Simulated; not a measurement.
Species: Og. Configuration: [Rn] 5f14 6d10 7s2 7p4 6f2 (a chosen configuration; the ground configuration is not known).

All-electron calculation, scalar-relativistic Kohn-Sham, BLYP, spin-polarised, spherical densities, finite nucleus; open shells are filled with parallel spins first (spin-orbit coupling, left out, can overturn this in heavy ions); Fermi nuclear charge, rms radius 6.14 fm (estimated from 0.836 A^(1/3) + 0.57 fm). Program: a radial shooting solver on a logarithmic mesh with Libxc functionals.

Energy parts (Ry):
| part | energy |
|---|---|
| total | -108316.3169 |
| kinetic | 151156.5485 |
| electron-nucleus | -295529.4871 |
| Hartree | 37571.9182 |
| exchange-correlation | -1515.2966 |

Orbitals (lengths in bohr, moments of r in powers of bohr; r(max) is where P^2 peaks):
| orbital | occ. | eigenvalue (Ry) | r(max) | <1/r> | <r^4> |
|---|---|---|---|---|---|
| 1s up | 1 | -16369.41 | 0.004488 | 217.3 | 4.361e-08 |
| 1s down | 1 | -16369.41 | 0.004488 | 217.3 | 4.361e-08 |
| 2s up | 1 | -3427.998 | 0.03068 | 51.20 | 5.091e-06 |
| 2s down | 1 | -3427.997 | 0.03068 | 51.20 | 5.091e-06 |
| 2p up | 3 | -2465.955 | 0.02960 | 33.78 | 7.047e-06 |
| 2p down | 3 | -2465.953 | 0.02960 | 33.78 | 7.047e-06 |
| 3s up | 1 | -932.2226 | 0.08998 | 17.90 | 0.0001844 |
| 3s down | 1 | -932.2211 | 0.08998 | 17.90 | 0.0001844 |
| 3p up | 3 | -677.5603 | 0.1006 | 13.26 | 0.0003032 |
| 3p down | 3 | -677.5588 | 0.1006 | 13.26 | 0.0003032 |
| 3d up | 5 | -540.2964 | 0.08393 | 11.78 | 0.0002503 |
| 3d down | 5 | -540.2950 | 0.08393 | 11.78 | 0.0002503 |
| 4s up | 1 | -275.0923 | 0.2001 | 7.770 | 0.003417 |
| 4s down | 1 | -275.0904 | 0.2001 | 7.770 | 0.003417 |
| 4p up | 3 | -192.9184 | 0.2291 | 6.068 | 0.006021 |
| 4p down | 3 | -192.9165 | 0.2291 | 6.068 | 0.006021 |
| 4d up | 5 | -140.8522 | 0.2324 | 5.389 | 0.007370 |
| 4d down | 5 | -140.8502 | 0.2324 | 5.389 | 0.007370 |
| 4f up | 7 | -94.75040 | 0.1949 | 5.008 | 0.006471 |
| 4f down | 7 | -94.74842 | 0.1949 | 5.008 | 0.006471 |
| 5s up | 1 | -76.63997 | 0.3962 | 3.701 | 0.04730 |
| 5s down | 1 | -76.63617 | 0.3962 | 3.701 | 0.04730 |
| 5p up | 3 | -48.88422 | 0.4618 | 2.939 | 0.09173 |
| 5p down | 3 | -48.88074 | 0.4618 | 2.939 | 0.09172 |
| 5d up | 5 | -29.50096 | 0.5062 | 2.520 | 0.1515 |
| 5d down | 5 | -29.49690 | 0.5062 | 2.520 | 0.1515 |
| 6s up | 1 | -17.01409 | 0.7668 | 1.742 | 0.7067 |
| 6s down | 1 | -17.00552 | 0.7668 | 1.742 | 0.7066 |
| 5f up | 7 | -12.09227 | 0.5454 | 2.113 | 0.2936 |
| 5f down | 7 | -12.08701 | 0.5453 | 2.114 | 0.2934 |
| 6p up | 3 | -8.94025 | 0.9346 | 1.332 | 1.753 |
| 6p down | 3 | -8.93106 | 0.9347 | 1.333 | 1.745 |
| 6d up | 5 | -3.35988 | 1.147 | 1.001 | 5.498 |
| 6d down | 5 | -3.33646 | 1.146 | 1.006 | 5.354 |
| 7s up | 1 | -2.73922 | 1.613 | 0.7337 | 17.45 |
| 7s down | 1 | -2.67515 | 1.604 | 0.7403 | 17.07 |
| 7p up | 3 | -1.13000 | 2.192 | 0.5059 | 71.51 |
| 7p down | 1 | -1.04154 | 2.185 | 0.5036 | 75.47 |
| 7d up | 0 | -0.23087 | 3.580 | 0.2800 | 938.8 |
| 6f up | 2 | -0.02690 | 7.745 | 0.1730 | 23950 |

The highest occupied level is 6f up at -0.366 eV. The configuration is held as typed, so some empty levels lie below it. Summed over all electrons, <r^2> = 282.0 bohr^2, which gives a Langevin (diamagnetic) susceptibility term of -223 x 10^-6 cm^3/mol.

The calculation behind this needed 0.34 s on one thread (processor not recorded).
